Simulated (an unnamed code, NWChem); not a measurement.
# Ligand exchange: C2H8O2Si + SiH3(InH2) → C2H10OSi2 + InH2(OH)

Species: C2H8O2Si `CO[SiH](C)O`, singlet; SiH3(InH2), singlet; C2H10OSi2 `CO[SiH](C)[SiH3]`, singlet; InH2(OH), singlet. The partners trade OH for SiH3: Si–OH and In–SiH3 bonds give way to Si–SiH3 and In–OH.

Shapes, held fixed at every level: PBE0-D4/def2-TZVP. Flexible molecules stand in one conformer, not always the lowest. Programs: the unnamed code. Electronic energies: no zero-point or thermal term.

Task: Estimate ΔE of this reaction.

Result: The highest level, CCSD(T)/def2-TZVPP, gives ΔE = +106.9 kJ/mol; the levels span +92.3 to +126.9. The column of differences is taken from that level and isn't an error. No measured value is set beside it here. For atoms past krypton def2 sets carry core potentials with scalar relativity. Outer-core shells of In are correlated in most correlated rows, in sets that cover them unevenly.

```tsv
level	kind	ΔE (kJ/mol)	less CCSD(T)/def2-TZVPP
HF/def2-TZVPP	Hartree–Fock	+126.9	+20.0
PBE-D4/def2-TZVPP	GGA	+92.3	-14.6
B3LYP-D4/def2-TZVPP	global hybrid	+103.5	-3.4
PBE0-D4/def2-TZVPP	global hybrid	+105.0	-1.9
wB97X-V/def2-TZVPP	range-separated hybrid	+103.4	-3.5
MP2/def2-TZVPP	perturbation theory	+108.9	+2.0
CCSD(T)/def2-TZVPP	coupled cluster or CI	+106.9	0.0
```

The unnamed code was a development build.
